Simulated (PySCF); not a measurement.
AlEt2(CN), C5H10AlN.
Geometry (PBE0-D3(BJ)/def2-SVP, Å), atoms numbered from 1 in this order:
```
atom  x, y, z in Å
Al1   -0.0206   -0.0775   -0.0602
C2     1.8877   -0.1616    0.3527
C3     2.3612   -1.3828    1.1429
H4     2.1788    0.7761    0.8611
H5     2.4140   -0.1140   -0.6217
H6     3.4541   -1.3855    1.2857
H7     1.9066   -1.4246    2.1455
H8     2.0958   -2.3246    0.6379
C9    -1.0640    1.5109   -0.5141
C10   -2.5133    1.2844   -0.9461
H11   -0.5049    2.0613   -1.2950
H12   -1.0226    2.1850    0.3636
H13   -3.0334    2.2313   -1.1644
H14   -2.5784    0.6629   -1.8531
H15   -3.0961    0.7641   -0.1698
C16   -0.9731   -1.7902   -0.0479
N17   -1.5203   -2.8159   -0.0571
```

The closed-shell ground state was solved at several levels (PySCF, density fitting, gas phase, non-relativistic).

```json
{"level": "CAM-B3LYP/def2-SVPD", "basis functions": "224", "HOMO (eV)": "-9.08", "LUMO (eV)": "-0.76", "gap (eV)": "8.32", "dipole (D)": "4.37"}
{"level": "PBE/pcSseg-1 (pcSseg-2 on Al)", "basis functions": "195", "HOMO (eV)": "-6.46", "LUMO (eV)": "-2.51", "gap (eV)": "3.95", "dipole (D)": "4.14"}
{"level": "B3LYP/pcSseg-1 (pcSseg-2 on Al)", "basis functions": "195", "HOMO (eV)": "-7.51", "LUMO (eV)": "-1.93", "gap (eV)": "5.58", "dipole (D)": "4.22"}
```

(1) Estimate the row for PBE0/pcSseg-1 (pcSseg-2 on Al), a basis of 195 functions; the other rows only guide the guess.

(2) Over all these levels, which gives the widest orbital gap and which the narrowest?

(3) In the pcSseg-1 (pcSseg-2 on Al) basis, how does the gap go with the fixed share of exact exchange?

(4) How far do the dipole and the HOMO energy spread over the levels?

Answers

(1) HOMO -7.72 eV, LUMO -1.72 eV, gap 6.00 eV, dipole 4.25 D.

(2) CAM-B3LYP/def2-SVPD (range-separated hybrid) has the widest, 8.32 eV, and PBE/pcSseg-1 (pcSseg-2 on Al) (GGA) the narrowest, 3.95 eV. Functional and basis both differ between the two, so the spread mixes both effects.

(3) PBE (0 %) 3.95 eV; B3LYP (20 %) 5.58 eV; PBE0 (25 %) 6.00 eV. Each rise in the share widens the gap here.

(4) The dipole runs from 4.14 to 4.37 D (mean 4.24 D) and the HOMO from -9.08 to -6.46 eV.

One conformer stands for the species.

Wall time of the runs with 17 atoms in the input: B3LYP/pcSseg-1 Al:pcSseg-2 NMR shielding, 36 s; PBE/pcSseg-1 Al:pcSseg-2 NMR shielding, 42 s; PBE0/pcSseg-1 Al:pcSseg-2 NMR shielding, 53 s; TDDFT CAM-B3LYP/def2-SVPD, 96 s. They ran on one thread of Intel Xeon at 2.7 GHz. Each time covers all that its run computed. The hosts were shared, so the times are rough.
